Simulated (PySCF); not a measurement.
# Calculated properties of GaH2(NCO) (`[H][Ga]([H])[N]=C=O`)

Species: GaH2(NCO), CH₂GaNO.
Structure used (PBE0-D3(BJ)/def2-SVP), in Å, numbered top down from 1:
```
atom  x, y, z in Å
Ga1    0.6376    1.1178   -0.0006
H2     2.1886    0.9872    0.0441
H3    -0.2434    2.4008   -0.0386
N4    -0.2801   -0.4639   -0.0165
C5    -0.8654   -1.5101   -0.0010
O6    -1.4374   -2.5317    0.0125
```

**PBE0-D3(BJ)/def2-SVP geometry optimisation, gas phase (PySCF)**

* Point group: C2v
* Rotational constants A, B, C: 126.373, 1.712, 1.690 GHz

**CAM-B3LYP/def2-SVPD ground state and vertical TDDFT (core frozen in the response) (PySCF)**

- Dipole moment: 3.16 D
- HOMO energy: -9.55 eV
- LUMO energy: -1.12 eV
- HOMO–LUMO gap: 8.43 eV
- Lowest singlet excitation: 4.94 eV (251 nm, f = 0.000)
- Strongest line among the 15 lowest singlet transitions: S15 at 9.21 eV (135 nm, f = 0.233)
- Lowest triplet excitation (Tamm–Dancoff): 4.71 eV
- Static isotropic polarisability: 50.2 au
- Electronic spatial extent ⟨r²⟩ about the centre of nuclear charge: 617 bohr²

From B3LYP/pcSseg-1 (pcSseg-2 on Ga) ground state and GIAO shieldings, non-relativistic (PySCF):

* 13C chemical shifts (computed TMS as zero) by class: 130.6 (C5) ppm
* 1H chemical shifts (computed TMS as zero) by class: 5.57 (H2/H3) ppm
* Isotropic shieldings of nuclei other than C and H, by class: 184 (N4), 182 (O6), 1344 (Ga1) ppm

**PBE/pcJ-1 Ga:pcSseg-1 indirect spin-spin coupling, non-relativistic, gas phase (PySCF)**

* Largest of the computed one-bond spin–spin couplings (means over like bonds): 15N–13C -46.9 (N4–C5), 17O–13C +22.6 (O6–C5) Hz

From delta-SCF UKS SCAN, pcX-2 on the ionised atom, pcseg-1 elsewhere, spin-free X2C (PySCF):

* Core binding energies: C1s 294.6 (C5), N1s 405.0 (N4), O1s 539.0 (O6) eV

Monoisotopic mass (most abundant isotopes): 112.9392 u.

In wavenumbers S1 is 39800 cm⁻¹ (1 eV = 8065.54 cm⁻¹). The dipole equals about 10.6 × 10⁻³⁰ C·m (1 D = 3.33564 × 10⁻³⁰ C·m). Point group C2v permits a dipole; with 3.16 D the species has a pure rotational spectrum. The largest Löwdin shares of the HOMO are 0.35 on N4, 0.24 on O6, 0.13 on C5 and 0.12 on Ga1. S1 lies 3.49 eV below the HOMO–LUMO gap; its leading configuration is HOMO→LUMO, weight 0.95. The vertical singlet–triplet gap S1 − T1 is 0.23 eV (TDDFT singlet less Tamm–Dancoff triplet; S1: HOMO→LUMO, weight 0.95; T1: HOMO→LUMO, weight 0.90). The polarisability is 7.43 Å³ as a volume (1 au = 0.148185 Å³), or 0.93 au for each of the 54 electrons. The largest Löwdin shares of the LUMO are 0.64 on Ga1, 0.10 on H3, 0.10 on H2 and 0.09 on N4.

 The calculation (core ionisation apart) is non-relativistic and has no spin–orbit coupling, an omission that weighs most on gallium. Atoms bound to Ga lack the heavy atom's spin–orbit term in their shielding, so their NMR values are less reliable.

For the spin–spin coupling job (PBE/pcJ-1 (pcSseg-1 on Ga)), time: 25 s of wall time. Hardware: x86-64 server, one thread, on a shared host.
